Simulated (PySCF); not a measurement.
CH5BOS2. Atoms are numbered in the order given.

```xyz
10

B      0.1163    -0.1369     0.0000
O      1.1800     0.6946     0.0000
C      1.0541     2.0958     0.0000
H      0.5153     2.4490    -0.8952
H      0.5153     2.4490     0.8952
H      2.0628     2.5302     0.0000
S      0.3959    -1.9320     0.0000
H      1.7430    -1.8375     0.0000
S     -1.5815     0.5333     0.0000
H     -2.2118    -0.6591     0.0000
```
Charge 0, spin multiplicity 1.

Geometry: PBE0-D3(BJ)/def2-SVP. This is a generated structure with no PubChem entry under its InChIKey; it may be hypothetical. Other conformers were not sampled.

All values below come from PBE/def2-TZVP run with PySCF.

ESP charges are fitted to the potential on shells at 1.4 to 2.0 van der Waals radii. Atomic charges (e):

| atom | IAO | ESP fit | meta-Löwdin | Löwdin |
|---|---|---|---|---|
| B1 | 0.07 | 0.09 | 0.06 | -1.42 |
| O2 | -0.35 | -0.13 | -0.33 | 0.35 |
| C3 | -0.22 | -0.30 | -0.14 | -0.33 |
| H4 | 0.14 | 0.17 | 0.12 | 0.12 |
| H5 | 0.14 | 0.17 | 0.12 | 0.12 |
| H6 | 0.16 | 0.13 | 0.13 | 0.12 |
| S7 | -0.09 | -0.27 | -0.09 | 0.45 |
| H8 | 0.12 | 0.19 | 0.12 | 0.08 |
| S9 | -0.09 | -0.30 | -0.10 | 0.45 |
| H10 | 0.11 | 0.25 | 0.12 | 0.08 |

Computed Mayer and Wiberg (Löwdin basis) orders of the bonds:
```json
[
 {"bond": "B1–O2", "Mayer": "1.32", "Wiberg": "1.90"},
 {"bond": "O2–C3", "Mayer": "0.94", "Wiberg": "1.41"},
 {"bond": "C3–H4", "Mayer": "0.96", "Wiberg": "0.92"},
 {"bond": "C3–H5", "Mayer": "0.96", "Wiberg": "0.92"},
 {"bond": "C3–H6", "Mayer": "0.97", "Wiberg": "0.93"},
 {"bond": "B1–S7", "Mayer": "1.27", "Wiberg": "1.91"},
 {"bond": "S7–H8", "Mayer": "0.94", "Wiberg": "0.96"},
 {"bond": "B1–S9", "Mayer": "1.23", "Wiberg": "1.88"},
 {"bond": "S9–H10", "Mayer": "0.94", "Wiberg": "0.96"}
]
```
